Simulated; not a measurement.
Reactions of CH₅ClGeSe (`[CH3][GeH]([Cl])[SeH]`).

Computed with an electronic-structure code on PBE0-D4/def2-TZVP structures; ΔE is electronic, products minus reactants. CCSD(T)/CBS adds triple-zeta CCSD(T) − MP2 to the extrapolated MP2 energy (def2 sets, frozen cores). This one scheme is used for every species. DFT in def2-TZVPP. B3LYP here is the variant with VWN-RPA as its local correlation; programs differ in this. Open shells (•) are unrestricted, without spin–orbit coupling. For Ge, Se outer-core shells are correlated without core-valence functions, which leaves a few kJ/mol of doubt a bond. Scalar relativity is left out up to krypton. Each species was taken in one conformer, which may not be the lowest.

| reaction | CCSD(T)/CBS(def2) (kcal/mol) |
| --- | --- |
| `[CH3][GeH]([Cl])[SeH]` → `[CH3][GeH][Cl]`• + `[SeH]`• | 79.0 |
| `[CH3][GeH]([Cl])[SeH]` + H₂ → `[Cl][GeH2][SeH]` + CH₄ | -3.9 |
| `[CH3][GeH]([Cl])[SeH]` → `[CH3][Ge][Cl]` + H₂Se | 40.7 |
| `[CH3][GeH]([Cl])[SeH]` + H₂ → `[CH3][GeH2][Cl]` + H₂Se | ? |
| `[CH3][GeH]([Cl])[SeH]` → `[CH2]` (triplet) + `[Cl][GeH2][SeH]` | 116.4 |
| `[CH3][GeH]([Cl])[SeH]` + H₂Se → `[SeH][SeH]` + `[CH3][GeH2][Cl]` | 16.1 |
| `[CH3][GeH]([Cl])[SeH]` + H₂ → `[CH3][GeH2][SeH]` + HCl | 15.1 |
| `[CH3][GeH]([Cl])[SeH]` → `[Cl][GeH]` + `C[SeH]` | ? |
| `[CH3][GeH]([Cl])[SeH]` + `C=O` → `[CH3][GeH]([Cl])[CH]=O` + H₂Se | ? |
| `[CH3][GeH]([Cl])[SeH]` + CH₃SH → `C[S][GeH]([CH3])[Cl]` + H₂Se | 3.8 |

Fill in the missing values. (An estimate is asked.)

The program gave: `[CH3][GeH]([Cl])[SeH]` + H₂ → `[CH3][GeH2][Cl]` + H₂Se: +11.3 kcal/mol; `[CH3][GeH]([Cl])[SeH]` → `[Cl][GeH]` + `C[SeH]`: +53.9 kcal/mol; `[CH3][GeH]([Cl])[SeH]` + `C=O` → `[CH3][GeH]([Cl])[CH]=O` + H₂Se: +19.9 kcal/mol.

Largest T1 diagnostic: 0.015, for `C=O`.

Wall-clock times of runs on species here (2 to 12 atoms): PBE0-D4/def2-TZVPP single point (19 runs), 0.05 to 4.9 s each on 2 to 4 threads, plus one NVIDIA H100 GPU for one of the runs; PBE0-D4/def2-TZVP vibrational analysis (18 runs), 0.15 s to 3.1 min each on 2 to 4 threads, plus one NVIDIA H100 GPU for one of the runs. They ran on various AMD EPYC, Arm Neoverse and Intel Xeon processors (where recorded). Some hosts and some GPUs were shared, so the times are rough. The program was a development build.
